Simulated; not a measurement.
Reaction (ligand exchange at a B–Br bond): `CCB(Cl)Br` + H₂S → `CCB(S)Cl` + HBr

Calculated with an electronic-structure code (gas phase, PBE0-D4/def2-TZVP geometries, no zero-point term in ΔE). CCSD(T)/CBS is the MP2 limit (def2-TZVPP, def2-QZVPP) plus CCSD(T) − MP2 in def2-TZVPP, frozen cores. This one scheme is used for every species. Functionals use def2-TZVPP. B3LYP here is the variant with VWN-RPA as its local correlation; programs differ in this. HSE06 is defined as in plane-wave codes. For Br outer-core shells are correlated without core-valence functions, which leaves a few kJ/mol of doubt a bond. Scalar relativity is left out up to krypton. One conformer a species, not always the lowest.

```csv
level,ΔE (kJ/mol),difference from CCSD(T)/CBS
LDA (SPW92),-3.1,-7.2
PBE-D4,-1.7,-5.8
revPBE-D4,-3.1,-7.2
BLYP-D4,-1.1,-5.2
r2SCAN-D4,0.7,-3.4
B97M-V,-0.4,-4.5
PBE0-D4,-0.2,-4.3
B3LYP-D4,0.3,-3.8
r2SCAN0-D4,1.6,-2.5
BHLYP-D4,2.6,-1.5
ωB97X-V,2.3,-1.8
B2PLYP,2.5,-1.6
PBE-QIDH,2.4,-1.7
PBE,-0.7,-4.8
revPBE,0.3,-3.8
BLYP,0.8,-3.3
r2SCAN,1.1,-3.0
PBE0,0.6,-3.5
B3LYP,1.6,-2.5
r2SCANh,1.5,-2.6
r2SCAN0,2.0,-2.1
HSE06,0.6,-3.5
BHLYP,3.0,-1.1
CAM-B3LYP,1.4,-2.7
LC-ωPBE,0.9,-3.2
RPA@PBE/def2-TZVPP,3.6,-0.5
HF/def2-SVP,3.8,-0.3
MP2/def2-SVP,-1.0,-5.1
CCSD/def2-SVP,-2.6,-6.7
CCSD(T)/def2-SVP,-3.5,-7.6
HF/def2-TZVPP,7.2,3.1
MP2/def2-TZVPP,4.7,0.6
SCS-MP2/def2-TZVPP,4.8,0.7
CCSD(T)/def2-TZVPP,3.1,-1.0
HF/def2-QZVPP,7.1,3.0
MP2/def2-QZVPP,5.3,1.2
SCS-MP2/def2-QZVPP,5.1,1.0
HF/CBS(def2),7.1,3.0
MP2/CBS(def2),5.8,1.7
CCSD/CBS(def2),5.3,1.2
CCSD(T)/CBS,4.1,0
```

Largest T1 diagnostic among the species: 0.012.

Leaving LDA and LC-ωPBE aside and taking each functional with its dispersion term where it has one, the values, not all of them listed here, spread over 5.9 kJ/mol, from revPBE-D4 to ωB97M-V. At CCSD(T), def2-SVP lies −7.6 kJ/mol from the extrapolated value and def2-TZVPP −1.0 kJ/mol.

CCSD(T)/CBS has its own doubt, a few kJ/mol and more with outer-core shells, so smaller differences from it don't rank the levels.

Wall times of runs on species here (2 to 11 atoms): BLYP-D4/def2-TZVPP single point (4 runs), 0.2 to 2.4 s each; LC-wPBE/def2-TZVPP single point (2 runs), 0.55 to 2.9 s each; r2SCAN-D4/def2-TZVPP single point (4 runs), 0.45 to 5.5 s each; wB97X-V/def2-TZVPP single point (4 runs), 0.45 to 9.5 s each; PBE0-D4/def2-TZVP relaxation (4 runs), 0.6 to 33 s each; PBE0-D4/def2-TZVP vibrational analysis (4 runs), 2.9 s to 2.9 min each. They ran on 2 to 4 threads of AMD EPYC 7R13 or Arm Neoverse V1 (where recorded). Some hosts were shared, so the times are rough. The program was a development build.
